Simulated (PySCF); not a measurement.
Several orderings of computed values.

All species are isolated and taken at one optimised geometry, non-relativistic unless stated; the electronic structure was computed with PySCF and density fitting.

The conformers computed, where there is a choice (atom-mapped SMILES and torsion angles):
- `[CH2:1]=[C:2]1[CH2:3][CH2:4]/[C:5]1=[C:6](\[CH3:7])[O:8][CH3:9]`: C5–C6–O8–C9 180°
- `[CH2:1]=[C:2]([O:3][CH3:4])[C@@H:5]1[CH:6]=[C:7]([CH3:8])[CH2:9]1`: C1–C2–O3–C4 1°, C1–C2–C5–C6 29°
- `[O:1]=[C:2]([Cl:3])[c:4]1[cH:5][cH:6][c:7]([F:8])[cH:9][cH:10]1`: O1–C2–C4–C5 180°
- `[CH2:1]=[C:2]([SiH2:3][NH2:4])[N:5]([CH3:6])[CH2:7][C:8]#[C:9][CH3:10]`: C1–C2–Si3–N4 -132°, C1–C2–N5–C6 6°, C2–N5–C7–C8 -116°, H–N4–Si3–C2 71°, H–N4–Si3–C2 -62°
- `[CH3:1][C:2]#[C:3][C:4]([CH3:5])([CH3:6])[C:7]([CH3:8])=[O:9]`: C3–C4–C7–C8 26°
- `[CH2:1]=[CH:2][C:3](=[O:4])[C:5]([CH3:6])([CH3:7])[CH:8]=[CH2:9]`: C1–C2–C3–O4 6°, C2–C3–C5–C6 70°, C3–C5–C8–C9 121°
- `[CH2:1]=[CH:2][C:3](=[CH2:4])[C:5](=[CH2:6])[O:7][CH2:8][CH3:9]`: C1–C2–C3–C4 -33°, C2–C3–C5–C6 -26°, C3–C5–O7–C8 178°, C5–O7–C8–C9 -178°
- `[NH2:1][CH2:2][C@@H:3]1[SiH2:4][CH:5]=[C:6]1[CH2:7][CH2:8][SiH3:9]`: N1–C2–C3–Si4 -69°, C5–C6–C7–C8 2°, C6–C7–C8–Si9 67°, H–N1–C2–C3 61°, H–N1–C2–C3 -57°

The conformers of `C1CC1[C@H]1C[C@@H]2O[C@@H]2C1`, `CCN1C[C@@H](C(F)(F)F)C=N1` and `CC[C@@H]1[SiH2]SCS[C@H]1F` aren't listed.

Task: Rank by HOMO energy, lowest first (PBE0/pcSseg-1 at GFN2-xTB geometries).
A. `CCN1C[C@@H](C(F)(F)F)C=N1`
B. `O=C(Cl)c1ccc(F)cc1`
C. `C(C(C(=O)C)(C)C)#CC`
D. `C=C(OC)[C@@H]1C=C(C)C1`
E. `C=C([SiH2]N)N(C)CC#CC`
F. `C#Cc1ccc(F)c2c1CC=C2`
G. `C1CC1[C@H]1C[C@@H]2O[C@@H]2C1`
H. `C=C1CC/C1=C(\C)OC`

Result: B (-8.08 eV), G (-7.51 eV), C (-6.89 eV), F (-6.59 eV), D (-6.36 eV), A (-6.07 eV), E (-5.61 eV), H (-5.47 eV).

Task: Give the two extremes of that set in hartree.

Result: `O=C(Cl)c1ccc(F)cc1`: -0.297 Eh; `C=C1CC/C1=C(\C)OC`: -0.201 Eh.

Task: Rank by smallest rotational constant, highest first (GFN2-xTB).
A. `CC#CC(C)(C)C(C)=O`
B. `C=CC(=O)C(C)(C)C=C`
C. `C=C1CC/C1=C(\C)OC`
D. `C=C(OCC)C(C=C)=C`
E. `C#Cc1ccc(F)c2c1CC=C2`

Result: B (1.048 GHz), A (0.900 GHz), C (0.849 GHz), D (0.705 GHz), E (0.554 GHz).

Task: Rank by dipole moment, lowest first (PBE0/pcSseg-1 at GFN2-xTB geometries).
A. `C#CC1=C2CC=CC2=C(F)C=C1`
B. `C=C1CC/C1=C(\C)OC`
C. `O(C([C@H]1CC(C)=C1)=C)C`
D. `C=CC(=C)C(=C)OCC`
E. `C=CC(=O)C(C)(C)C=C`
F. `CC#CC(C)(C)C(C)=O`
G. `C=C([SiH2]N)N(C)CC#CC`

Result: C (0.59 D), D (1.04 D), A (1.58 D), E (2.50 D), B (2.69 D), G (2.94 D), F (3.20 D).

Task: By how much do the two ends of that ranking differ?

Result: By 2.61 D, between `CC#CC(C)(C)C(C)=O` and `C=C(OC)[C@@H]1C=C(C)C1`.

Task: Rank by HOMO–LUMO gap, highest first (PBE0/pcSseg-1 at GFN2-xTB geometries).
A. `C=C1CC/C1=C(\C)OC`
B. `c1cc(F)ccc1C(Cl)=O`
C. `NC[C@@H]1[SiH2]C=C1CC[SiH3]`
D. `C1(C)=C[C@@H](C(OC)=C)C1`
E. `C=C([SiH2]N)N(C)CC#CC`
F. `C#Cc1ccc(F)c2c1CC=C2`
G. `CC[C@@H]1[SiH2]SCS[C@H]1F`
H. `C1CC1[C@H]1C[C@@H]2O[C@@H]2C1`

Result: H (9.03 eV), D (7.05 eV), G (6.86 eV), C (6.63 eV), E (6.10 eV), B (5.79 eV), F (5.47 eV), A (5.16 eV).

Task: Give the two extremes of that set in kcal/mol.

Result: `C=C1CC/C1=C(\C)OC`: 119 kcal/mol; `C1CC1[C@H]1C[C@@H]2O[C@@H]2C1`: 208 kcal/mol.

Timing: 12 timed runs behind this (PBE0/pcSseg-1 NMR shielding; inputs of 14 to 24 atoms) needed 35 s to 3 min of wall time each (median 60 s), on one thread of various Arm Neoverse and Intel Xeon processors (where recorded). Some hosts were shared with other jobs, which can slow a run.
